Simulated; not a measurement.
Consider the formal exchange of groups at the Se–C bond: `CBC[SeH]` + `[F][SnH]([F])[F]` → `[F][Sn]([F])([F])[SeH]` + `CBC`.

Isolated molecules relaxed with PBE0-D4/def2-TZVP; ΔE leaves out vibrations. CCSD(T)/CBS is the MP2 limit (def2-TZVPP, def2-QZVPP) plus CCSD(T) − MP2 in def2-TZVPP, frozen cores. Functionals use def2-TZVPP. Elements past krypton have def2 core potentials. For Se, Sn outer-core shells are correlated without core-valence functions, which leaves a few kJ/mol of doubt a bond. Scalar relativity is left out up to krypton. Each species was taken in one conformer, which may not be the lowest. Close contacts that the SMILES don't draw, and that count in the energies: Se···B 2.35 Å in `CBC[SeH]`.

```tsv
level	ΔE (eV)
LDA (SPW92)	-0.86
revPBE-D4	-0.92
CAM-B3LYP-D4	-1.10
HF/def2-TZVPP	-1.29
```

What does CCSD(T)/CBS give? (Best estimate.)

The calculation gave: -1.04 eV. The listed levels differ from it by 0.18, 0.12, -0.06, -0.25 eV.

What do rigid-rotor, harmonic-oscillator terms from PBE0-D4/def2-TZVP frequencies (298.15 K, 1 bar) make of the CCSD(T)/CBS value? (Best estimate.)

The calculation gave: ΔZPE = +0.01 eV, ΔH = -0.99 eV, ΔS = 42 J/(mol·K), ΔG = -1.12 eV. Modes under 50 cm⁻¹ make the entropy rough.

Largest T1 diagnostic among the species: 0.015.

From BLYP to BHLYP (50 % exact exchange), in def2-TZVPP and without D4, ΔE moves by −0.04 eV. Leaving LDA and LC-ωPBE aside and taking each functional with its dispersion term where it has one, the values, not all of them listed here, spread over 0.24 eV, from BHLYP-D4 to revPBE-D4. LDA lies +0.14 eV from PBE without D4.

CCSD(T)/CBS has its own doubt, a few kJ/mol and more with outer-core shells, so smaller differences from it don't rank the levels.

Wall-clock times of runs on species here (5 to 11 atoms): revPBE-D4/def2-TZVPP single point (4 runs), 1 to 2.7 s each; PBE0-D4/def2-TZVPP single point (4 runs), 1.5 to 3 s each; MP2/def2-QZVPP single point (4 runs), 6 to 23 s each; CCSD(T)/def2-TZVPP single point (4 runs), 39 s to 2.5 min each. They ran on 2 to 4 threads of Arm Neoverse V2 (where recorded). Some hosts were shared with other jobs. The program was a development build.
